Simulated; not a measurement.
All-electron atom: Sm I in [Kr] 4d10 4f6 5s1 5p6 6s2 5f1 (not the ground configuration).

Calculated with a radial shooting solver on a logarithmic mesh with Libxc functionals: scalar-relativistic Kohn-Sham, B86b exchange with PBE correlation, spin-polarised, spherical densities, point nucleus; open shells are filled with parallel spins first (spin-orbit coupling, left out, can overturn this in heavy ions).

Energy parts (Ry):
| part | energy |
|---|---|
| total | -20853.4114 |
| kinetic | 22292.7419 |
| electron-nucleus | -50725.0653 |
| Hartree | 8051.2225 |
| exchange-correlation | -472.3105 |

Orbitals (lengths in bohr, moments of r in powers of bohr; <r^-3> diverges for s and p1/2; r(max) is where P^2 peaks; r(90%) holds 90 % of the orbital's charge):
\begin{tabular}{lrrrrrr}
orbital & occ. & eigenvalue (Ry) & r(90%) & <r^-3> & <r> & r(max) \\ \hline
1s up & 1 & -3432.007 & 0.0411 & - & 0.02274 & 0.01449 \\
1s down & 1 & -3432.000 & 0.0411 & - & 0.02274 & 0.01449 \\
2s up & 1 & -561.3969 & 0.150 & - & 0.09699 & 0.08214 \\
2s down & 1 & -561.3907 & 0.150 & - & 0.09699 & 0.08214 \\
2p up & 3 & -500.8256 & 0.139 & 10170 & 0.08547 & 0.06635 \\
2p down & 3 & -500.8198 & 0.139 & 10170 & 0.08547 & 0.06635 \\
3s up & 1 & -123.5860 & 0.374 & - & 0.2550 & 0.2336 \\
3s down & 1 & -123.4415 & 0.374 & - & 0.2548 & 0.2336 \\
3p up & 3 & -104.6532 & 0.379 & 2101 & 0.2534 & 0.2290 \\
3p down & 3 & -104.5092 & 0.379 & 2105 & 0.2531 & 0.2289 \\
3d up & 5 & -79.02262 & 0.360 & 285.2 & 0.2311 & 0.1878 \\
3d down & 5 & -78.91098 & 0.360 & 285.8 & 0.2308 & 0.1876 \\
4s up & 1 & -25.26934 & 0.832 & - & 0.5795 & 0.5395 \\
4s down & 1 & -24.90528 & 0.832 & - & 0.5792 & 0.5394 \\
4p up & 3 & -19.05381 & 0.893 & 461.7 & 0.6138 & 0.5632 \\
4p down & 3 & -18.68830 & 0.892 & 461.7 & 0.6133 & 0.5629 \\
4d up & 5 & -10.33682 & 1.01 & 51.93 & 0.6713 & 0.5880 \\
4d down & 5 & -9.96659 & 1.01 & 51.94 & 0.6710 & 0.5874 \\
4f up & 6 & -1.02604 & 1.62 & 6.422 & 0.9433 & 0.6137 \\
4f down & 0 & -0.67956 & 1.76 & 6.151 & 0.9992 & 0.6146 \\
5s up & 1 & -3.98229 & 1.98 & - & 1.383 & 1.250 \\
5s down & 0 & -3.70119 & 2.03 & - & 1.408 & 1.263 \\
5p up & 3 & -2.44484 & 2.33 & 66.57 & 1.599 & 1.408 \\
5p down & 3 & -2.22390 & 2.41 & 61.11 & 1.646 & 1.435 \\
5f up & 1 & -0.03483 & 22.1 & 0.001512 & 15.97 & 15.44 \\
6s up & 1 & -0.60894 & 5.19 & - & 3.605 & 3.218 \\
6s down & 1 & -0.57838 & 5.34 & - & 3.711 & 3.317 \\
\end{tabular}

The highest occupied level is 5f up at -0.474 eV. The configuration is held as typed, so some empty levels lie below it. Summed over all electrons, <r^2> = 345.0 bohr^2, which gives a Langevin (diamagnetic) susceptibility term of -273 x 10^-6 cm^3/mol. Spin moment in Bohr magnetons: 8. The density falls to 0.001 e/bohr^3 at r = 4.94 bohr.

Run time: the run behind this needed 0.42 s of wall time on one thread (processor not recorded).
